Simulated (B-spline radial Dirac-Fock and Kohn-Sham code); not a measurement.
Binding energies of Pa⁶⁸⁺ at several levels of theory

System: Pa⁶⁸⁺, 1s2 2s2 2p6 3s2 3p6 3d5.

The density-functional columns are spherical, spin-unpolarised Dirac-Kohn-Sham results without Breit or QED terms: −ε is minus the orbital energy of the initial state and ΔSCF the difference of two total energies. The reference in the last column comes from multi-electron Dirac-Fock with separately optimised hole states, Breit and Lamb-shift corrections added in first order. All numbers are from a radial B-spline solver, in eV; a selection of levels is shown. The Kohn-Sham columns are given as differences from the reference. For the 1s level of heavy atoms much of the gap between ΔSCF and the reference is the Breit and QED part, -708.5 eV here; for other levels the error of the functional can be larger.

```
level  LDA −ε − DF  LDA ΔSCF − DF  Dirac-Fock
   1s       -103.8         +707.0    117783.4
   2s       -211.0          -17.0     26146.5
2p1/2       -139.7         +101.6     25386.3
2p3/2       -174.6          +23.5     21762.1
   3s       -111.3          -30.8      9894.6
3p1/2        -75.4          +10.8      9573.4
3p3/2        -81.4           -4.1      8651.8
   3d        -81.1           +7.5      8119.2
```

Values without a named source are computed, but for edge energies of neutral atoms, which are taken from tables.
